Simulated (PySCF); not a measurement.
HLrO, singlet: structure and spectrum

Method: PBE0/[Lr Stuttgart RSC 1997 with ECP60, O def2-TZVP, H def2-TZVP], scalar-relativistic core potentials, density fitting, no spin–orbit coupling, PySCF.

The structure is a higher-order saddle point with 2 imaginary modes (one degenerate set).

Z-matrix (Å, degrees; charge 0 multiplicity 1):
```
Lr
O  1 1.8504
H  1 2.1140 2 180.00
```

* Point group: C∞v
* Bond lengths: Lr–H 2.114 Å, Lr–O 1.850 Å
* Bond angles: H–Lr–O 180.0°
* Rotational constants: 0.298 cm⁻¹
* Lowest empty level: -3.17 eV
* Principal quadrupole moments (Buckingham, traceless) about the centre of mass: -25.91, 12.96, 12.96 D Å
* Highest occupied level: -5.93 eV
* Principal polarisabilities: 48.2, 48.2, 69.9 bohr³
* Dipole moment: 3.05 D
* Zero-point energy (real modes): 11.9 kJ/mol

Harmonic modes (masses in u: Lr 262.110, O 15.995, H 1.008):
| symmetry | ω (cm⁻¹) | IR (km/mol, summed over degenerate members) | μ (u) |
| --- | --- | --- | --- |
| π | 429i | – | 1.10 |
| σ+ | 804 | 205 | 16.91 |
| σ+ | 1183 | 128 | 1.01 |

In C∞v the vibrations span π + 2σ+.

Charges (e):
```json
{"atom": "Lr1", "Mulliken": "0.89", "Löwdin": "0.78", "polar tensor": "1.87", "Mayer order to Lr1": "–"}
{"atom": "O2", "Mulliken": "-0.71", "Löwdin": "-0.57", "polar tensor": "-1.31", "Mayer order to Lr1": "1.98"}
{"atom": "H3", "Mulliken": "-0.17", "Löwdin": "-0.21", "polar tensor": "-0.56", "Mayer order to Lr1": "0.98"}
```

Mulliken populations on Lr1 (electrons outside its core potential): s 4.65, p 12.32, d 11.11, f 14.03.

This need not be the most stable arrangement of these atoms. At this level a singlet minimum of Cs symmetry lies 106 kJ/mol below this structure. With an element this heavy the missing spin–orbit coupling can shift these numbers.

The final relaxation and frequency run took of the order of 100 core-seconds on a shared host.

Hardware for the timed runs behind this: 2 to 4 threads of Arm Neoverse V2 (where recorded). Some machines were shared with other jobs.
